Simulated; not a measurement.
The cluster GeC₆⁺. Total charge 1; doublet. Geometry PBE0-D4/def2-SVP.

```xyz
7

Ge   -1.482    2.484   -2.692
C     0.180   -0.322    0.365
C     1.018   -0.507    1.479
C     1.169   -1.862    1.939
C     0.226   -1.631    0.877
C    -0.322    0.526   -0.558
C    -0.790    1.312   -1.411
```

Another isomer (doublet) lies 1.03 eV lower at PBE0-D4/def2-TZVP; other spin states weren't run for this one.

(1) Estimate the α-spin orbital energies around the gap (eV) with PBE-D4/def2-TZVP, r2SCAN-D4/def2-TZVP, PBE0-D4/def2-TZVP, BHLYP-D4/def2-TZVP.

Answers

(1) 
```json
{"orbital": "HOMO−5", "PBE-D4/def2-TZVP": "-13.85", "r2SCAN-D4/def2-TZVP": "-14.20", "PBE0-D4/def2-TZVP": "-15.13", "BHLYP-D4/def2-TZVP": "-16.20"}
{"orbital": "HOMO−4", "PBE-D4/def2-TZVP": "-13.60", "r2SCAN-D4/def2-TZVP": "-14.02", "PBE0-D4/def2-TZVP": "-15.01", "BHLYP-D4/def2-TZVP": "-16.04"}
{"orbital": "HOMO−3", "PBE-D4/def2-TZVP": "-13.22", "r2SCAN-D4/def2-TZVP": "-13.50", "PBE0-D4/def2-TZVP": "-14.40", "BHLYP-D4/def2-TZVP": "-15.49"}
{"orbital": "HOMO−2", "PBE-D4/def2-TZVP": "-13.08", "r2SCAN-D4/def2-TZVP": "-13.35", "PBE0-D4/def2-TZVP": "-14.26", "BHLYP-D4/def2-TZVP": "-15.33"}
{"orbital": "HOMO−1", "PBE-D4/def2-TZVP": "-11.22", "r2SCAN-D4/def2-TZVP": "-11.53", "PBE0-D4/def2-TZVP": "-12.17", "BHLYP-D4/def2-TZVP": "-13.31"}
{"orbital": "HOMO", "PBE-D4/def2-TZVP": "-11.01", "r2SCAN-D4/def2-TZVP": "-11.26", "PBE0-D4/def2-TZVP": "-11.95", "BHLYP-D4/def2-TZVP": "-12.57"}
{"orbital": "LUMO", "PBE-D4/def2-TZVP": "-9.77", "r2SCAN-D4/def2-TZVP": "-9.74", "PBE0-D4/def2-TZVP": "-9.13", "BHLYP-D4/def2-TZVP": "-8.27"}
{"orbital": "LUMO+1", "PBE-D4/def2-TZVP": "-9.14", "r2SCAN-D4/def2-TZVP": "-9.27", "PBE0-D4/def2-TZVP": "-8.67", "BHLYP-D4/def2-TZVP": "-7.89"}
{"orbital": "LUMO+2", "PBE-D4/def2-TZVP": "-8.06", "r2SCAN-D4/def2-TZVP": "-7.73", "PBE0-D4/def2-TZVP": "-6.71", "BHLYP-D4/def2-TZVP": "-5.31"}
{"orbital": "LUMO+3", "PBE-D4/def2-TZVP": "-6.96", "r2SCAN-D4/def2-TZVP": "-6.78", "PBE0-D4/def2-TZVP": "-5.94", "BHLYP-D4/def2-TZVP": "-4.76"}
{"orbital": "LUMO+4", "PBE-D4/def2-TZVP": "-6.22", "r2SCAN-D4/def2-TZVP": "-5.99", "PBE0-D4/def2-TZVP": "-5.15", "BHLYP-D4/def2-TZVP": "-3.92"}
{"orbital": "LUMO+5", "PBE-D4/def2-TZVP": "-4.83", "r2SCAN-D4/def2-TZVP": "-4.46", "PBE0-D4/def2-TZVP": "-3.66", "BHLYP-D4/def2-TZVP": "-2.85"}
{"orbital": "β HOMO", "PBE-D4/def2-TZVP": "-10.82", "r2SCAN-D4/def2-TZVP": "-11.07", "PBE0-D4/def2-TZVP": "-11.96", "BHLYP-D4/def2-TZVP": "-13.16"}
{"orbital": "β LUMO", "PBE-D4/def2-TZVP": "-10.37", "r2SCAN-D4/def2-TZVP": "-10.17", "PBE0-D4/def2-TZVP": "-9.57", "BHLYP-D4/def2-TZVP": "-8.62"}
```

Wall-clock times with 7 atoms in the input: PBE-D4/def2-TZVP single point, 5.5 s; r2SCAN-D4/def2-TZVP single point, 10 s; PBE0-D4/def2-TZVP single point, 11 s; BHLYP-D4/def2-TZVP single point, 20 s. They ran on 4 threads of Arm Neoverse V1. Launch command: `dft run in.yaml --threads 4 --pin off --events-out ev --progress --plain --max-ram 4787MiB`. This isn't a like-for-like benchmark. The hosts were shared, and the program was a development build.
